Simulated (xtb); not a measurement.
xtb was given this input:
```
$ xtb coord --gfn 2 --chrg 1 --json

# file coord
$coord
     -0.7427274680       2.5989092343       0.4252926909  c
     -0.0000000000       0.0000000000       0.0000000000  c
      2.5695732771      -0.7895907673       0.5105749160  c
     -1.8268458091      -1.8093184670      -0.9358676069  c
      0.4860555494       3.8661980483      -0.6573153999  h
     -0.3448100490       3.1306274644       2.3866458796  h
     -2.7097047274       2.9897275382      -0.0171634186  h
      3.3965956261      -1.6309154329      -1.1912405089  h
      2.5657300277      -2.3664860168       1.8527207896  h
      3.7840550930       0.7136861759       1.2053398122  h
     -2.6363527780      -1.1319267490      -2.7173860294  h
     -1.0743503656      -3.7034137140      -1.1881763936  h
     -3.4672183764      -1.8674973329       0.3265752690  h
$end
```

Q: What does this run give for the HOMO-LUMO gap, total energy?

A: 
* **HOMO-LUMO gap**: 3.69 eV
* **total energy**: -12.6829 Eh
